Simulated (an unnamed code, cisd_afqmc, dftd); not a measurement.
Species: BNH$_{6}$, charge 0, singlet. BNH6 (SMILES B.N).
B3LYP-D3(BJ)/def2-TZVP minimum from the unnamed code:
```xyz
8

B      0.2443     0.7151     0.5419
H      1.0528     0.2582     1.3147
H      0.7080     1.5350    -0.2147
H     -0.7825     1.0706     1.0701
N     -0.1914    -0.5601    -0.4245
H     -0.5972    -1.3112     0.1263
H      0.6143    -0.9337    -0.9179
H     -0.8774    -0.2734    -1.1167
```
Charge 0, spin multiplicity 1.

Property: atomisation energy (electronic, to ground-state atoms), in kcal/mol. UHF or UKS for unpaired electrons; spin-orbit terms are left out. Correlated methods leave the cores frozen. Rows without X2C or -DK are non-relativistic. The Monte Carlo rows (phaseless AFQMC, CISD trial, step 0.005/hartree) carry one-sigma bars that omit the constraint's bias. Outlying blocks are dropped, and bars are widened where a walk drifts. Over all cases where full CI ran beside it in this data, AFQMC minus full CI had a median of +0.1 mEh and passed +0.4 mEh in a tenth of the cases. CBS(X,Y): correlation extrapolated as X^-3, Hartree-Fock from the larger set. A bracket is a step between two methods taken in the basis named. Functionals run without relativity, which enters their misses. Double hybrids freeze cores in their MP2 part. '+ core + X2C': CCSD(T) terms for core correlation (cc-pwCVTZ) and scalar relativity (cc-pVTZ-DK). For partners of very few electrons the exact lower level stands in for a higher one.

```csv
level,program,atomisation energy (kcal/mol),difference against the last row
r2SCAN-D3(BJ)/def2-TZVPD,unnamed code + dftd3,609.4,-2.3
B3LYP/def2-TZVPD,unnamed code,613.0,1.3
PBE0-D3(BJ)/def2-TZVPD,unnamed code + dftd3,608.9,-2.8
r2SCANh-D4/def2-TZVPD,unnamed code + dftd4,607.1,-4.6
wB97M-V/def2-TZVPD,unnamed code,613.4,1.7
B2PLYP-D3(BJ)/def2-TZVPD,unnamed code + dftd3,606.0,-5.7
CCSD(T)/cc-pVTZ,unnamed code,597.3,-14.4
CCSDT(Q)/cc-pVDZ,unnamed code,566.4,-45.3
CCSDT(Q)/cc-pVTZ,unnamed code,597.4,-14.3
AFQMC/CISD/cc-pVDZ,cisd_afqmc,566.3 ± 0.4,-45.4
"CCSD(T)/CBS(cc-pVTZ,cc-pVQZ) + [CCSDT(Q) - CCSD(T)]/cc-pVTZ + core + X2C",unnamed code,611.7,0.0
```
